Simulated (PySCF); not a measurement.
Metal–ligand bonds in Cd(F)1–Y. Isolated molecules, 0 K electronic values unless said otherwise. One relaxed conformer stands for each flexible species; it need not be the lowest. Multiplicities are imposed; where one is given, others were not computed. Strings in code marks are SMILES.

The charge on the central atom (Mulliken) from two functionals at the same geometries (BP86-D3(BJ)/def2-SVP), both in PySCF: PBE-D3(BJ)/def2-TZVP and B3LYP-D3(BJ)/def2-TZVP. B3LYP has the VWN-RPA correlation part, as in Gaussian. 

| species | PBE-D3(BJ)/def2-TZVP (e) | B3LYP-D3(BJ)/def2-TZVP (e) |
|---|---|---|
| ligand removed as a radical | 0.52 | 0.57 |
| Y = Cl ([Cd(F)(Cl)]) | 0.86 | 0.95 |
| Y = F | 0.99 | 1.09 |
| Y = Br | 0.82 | 0.90 |
| Y = OH ([Cd(F)(OH)]) | 0.87 | 0.97 |
| Y = NH2 | 0.78 | 0.88 |
| Y = CH3 ([Cd(F)(CH3)]) | 0.72 | 0.80 |
| Y = N(CH3)2 ([Cd(F)(N(CH3)2)]) | 0.71 | 0.82 |

Over these rows, drawn at random from the members with no instability flagged (it was tested for open shells, ions and some series alone), PBE minus B3LYP-D3(BJ): mean -0.09 e, from -0.10 e to -0.05 e.
